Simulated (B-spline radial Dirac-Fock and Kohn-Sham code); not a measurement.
Scattering functions of Ac³⁶⁺

System: actinium as Ac³⁶⁺ in the configuration [Kr] 4d10 4f7.

These are calculated numbers from an atomic code on a B-spline grid; the model is Dirac-Fock densities. f₀ is the Fourier transform of the spherical electron density, S the Waller-Hartree incoherent function, and s = sin θ/λ.

| s (Å⁻¹) | f₀ | S |
| --- | --- | --- |
| 0 | 53.000 | 0.000 |
| 0.05 | 52.929 | 0.052 |
| 0.1 | 52.717 | 0.208 |
| 0.15 | 52.368 | 0.465 |
| 0.2 | 51.883 | 0.818 |
| 0.25 | 51.271 | 1.262 |
| 0.3 | 50.537 | 1.790 |
| 0.35 | 49.690 | 2.393 |
| 0.4 | 48.740 | 3.064 |
| 0.45 | 47.696 | 3.792 |
| 0.5 | 46.571 | 4.568 |
| 0.6 | 44.121 | 6.226 |
| 0.7 | 41.486 | 7.970 |
| 0.8 | 38.758 | 9.739 |
| 0.9 | 36.024 | 11.488 |
| 1 | 33.360 | 13.187 |
| 1.1 | 30.827 | 14.817 |
| 1.2 | 28.469 | 16.373 |
| 1.4 | 24.385 | 19.262 |
| 1.6 | 21.182 | 21.891 |
| 1.8 | 18.773 | 24.301 |
| 2 | 16.987 | 26.516 |
| 2.5 | 14.070 | 31.226 |
| 3 | 11.918 | 34.828 |
| 3.5 | 9.944 | 37.561 |
| 4 | 8.232 | 39.702 |
| 5 | 5.980 | 42.899 |
| 6 | 4.905 | 45.184 |

f₀ starts at the number of electrons, 53, and has fallen to half at s ≈ 1.30 Å⁻¹. The sum of ⟨r²⟩ over the electrons is 3.848 bohr².
